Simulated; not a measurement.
Program: an electronic-structure code.

input.yaml

```yaml
crystal:
  periodic: [false, false, false]
  atoms:
    - { symbol: B, position_ang: [-0.192082, -0.547415, -0.125764] }
    - { symbol: O, position_ang: [-0.094646, -0.977597, 1.188499] }
    - { symbol: H, position_ang: [-0.962278, -1.28547, 1.503791] }
    - { symbol: "N", position_ang: [0.975644, -0.077276, -0.763586] }
    - { symbol: H, position_ang: [1.883195, -0.055591, -0.302376] }
    - { symbol: H, position_ang: [0.978334, 0.290825, -1.709277] }
    - { symbol: H, position_ang: [-1.240499, -0.5618, -0.730501] }
    - { symbol: P, position_ang: [0.547076, 2.920945, 0.894324] }
    - { symbol: H, position_ang: [0.69424, 3.820478, 2.008152] }
    - { symbol: H, position_ang: [1.942327, 2.577637, 0.909962] }
    - { symbol: H, position_ang: [0.195487, 1.813664, 1.735778] }
magnetization:
  spin_polarized: true
  initial_magnetization: 1
basis:
  gaussian: { orbitals: "6-31G*" }
hamiltonian:
  xc: pbe
  dispersion: d4
neb:
  order_check: false
  images: 5
  f_tol: 0.05
  max_iterations: 8
  final_atoms:
    - { symbol: B, position_ang: [0.25302706, 0.79961796, -0.2621804] }
    - { symbol: O, position_ang: [-0.220765, -0.88157797, 2.1675371] }
    - { symbol: H, position_ang: [-1.0953659, -0.73478706, 1.75482825] }
    - { symbol: "N", position_ang: [1.3514892, 0.22424737, -0.90573878] }
    - { symbol: H, position_ang: [1.26386148, -0.59311149, -1.5072803] }
    - { symbol: H, position_ang: [2.31904902, 0.49545995, -0.73851155] }
    - { symbol: H, position_ang: [-0.8523147, 0.39000672, -0.52234582] }
    - { symbol: P, position_ang: [0.4338693, 2.21404472, 1.05803806] }
    - { symbol: H, position_ang: [1.67440166, 2.80094019, 0.63489219] }
    - { symbol: H, position_ang: [-0.3995669, 3.19148098, 0.42152606] }
    - { symbol: H, position_ang: [-0.00088724, 0.01207864, 2.5082372] }
  initial_path:
    images:
      - { positions_ang: [[-0.192082, -0.547415, -0.125764], [-0.094646, -0.977597, 1.188499], [-0.962278, -1.28547, 1.503791], [0.975644, -0.077276, -0.763586], [1.883195, -0.055591, -0.302376], [0.978334, 0.290825, -1.709277], [-1.240499, -0.5618, -0.730501], [0.547076, 2.920945, 0.894324], [0.69424, 3.820478, 2.008152], [1.942327, 2.577637, 0.909962], [0.195487, 1.813664, 1.735778]] }
      - { positions_ang: [[-0.13147231, -0.35611136, -0.09476326], [-0.08041739, -0.66149885, 1.367619], [-0.96712851, -0.95517331, 1.68015148], [1.10026007, -0.04755593, -0.76791921], [1.85400643, -0.34066074, -0.55067667], [1.26331777, 0.50207498, -1.47770863], [-1.16898152, -0.34938661, -0.70392185], [0.40866889, 2.64545088, 0.84077219], [0.68352632, 3.23915956, 2.02236711], [1.62325984, 2.67001795, 0.57028574], [0.14175842, 1.57208342, 1.72279609]] }
      - { positions_ang: [[-0.07086263, -0.16480772, -0.06376251], [-0.06618878, -0.34540071, 1.546739], [-0.97197901, -0.62487661, 1.85651195], [1.22487613, -0.01783586, -0.77225242], [1.82481785, -0.62573047, -0.79897735], [1.54830154, 0.71332496, -1.24614026], [-1.09746404, -0.13697322, -0.67734269], [0.27026178, 2.36995677, 0.78722038], [0.67281264, 2.65784112, 2.03658222], [1.30419267, 2.7623989, 0.23060949], [0.08802984, 1.33050284, 1.70981418]] }
      - { positions_ang: [[-0.01025294, 0.02649592, -0.03276177], [-0.05196018, -0.02930256, 1.72585901], [-0.97682952, -0.29457992, 2.03287243], [1.3494922, 0.01188421, -0.77658563], [1.79562928, -0.91080021, -1.04727802], [1.83328531, 0.92457495, -1.01457189], [-1.02594656, 0.07544016, -0.65076354], [0.13185468, 2.09446265, 0.73366858], [0.66209896, 2.07652268, 2.05079733], [0.98512551, 2.85477985, -0.10906677], [0.03430126, 1.08892226, 1.69683227]] }
      - { positions_ang: [[0.07750706, 0.28420327, -0.10923465], [-0.10822845, -0.31339437, 1.87308504], [-1.01634165, -0.44131563, 1.94019104], [1.35015787, 0.08267193, -0.81963668], [1.61837334, -0.80490397, -1.20061211], [1.99520655, 0.78153661, -0.92255177], [-0.96806927, 0.18029568, -0.60795763], [0.23252622, 2.13432334, 0.84179174], [0.9995332, 2.31799519, 1.57882895], [0.52356137, 2.96701356, 0.06779751], [0.02257176, 0.72997439, 1.96730058]] }
      - { positions_ang: [[0.16526706, 0.54191061, -0.18570752], [-0.16449672, -0.59748617, 2.02031107], [-1.05585377, -0.58805135, 1.84750964], [1.35082354, 0.15345965, -0.86268773], [1.44111741, -0.69900773, -1.35394621], [2.15712778, 0.63849828, -0.83053166], [-0.91019198, 0.2851512, -0.56515173], [0.33319776, 2.17418403, 0.9499149], [1.33696743, 2.55946769, 1.10686057], [0.06199724, 3.07924727, 0.24466178], [0.01084226, 0.37102651, 2.23776889]] }
      - { positions_ang: [[0.25302706, 0.79961796, -0.2621804], [-0.220765, -0.88157797, 2.1675371], [-1.0953659, -0.73478706, 1.75482825], [1.3514892, 0.22424737, -0.90573878], [1.26386148, -0.59311149, -1.5072803], [2.31904902, 0.49545995, -0.73851155], [-0.8523147, 0.39000672, -0.52234582], [0.4338693, 2.21404472, 1.05803806], [1.67440166, 2.80094019, 0.63489219], [-0.3995669, 3.19148098, 0.42152606], [-0.00088724, 0.01207864, 2.5082372]] }
```

Launched with:

```bash
$ dft run input.yaml --threads 1 --pin off --max-ram 2048MiB --backend cpu --events-out ev --progress --plain --runs-dir out
```

Q: What does the program answer?

A: The program refused the input.

```
Error: a molecule whose nuclei and cores have a total charge of 42 cannot have a net charge of 0 together with 1 unpaired electrons
```

Run time: the PBE-D4/6-31G* path search behind this (11 atoms in its input) lasted 0.02 s of wall time on one thread of Arm Neoverse V1. The host was shared with other jobs. The program was a development build.
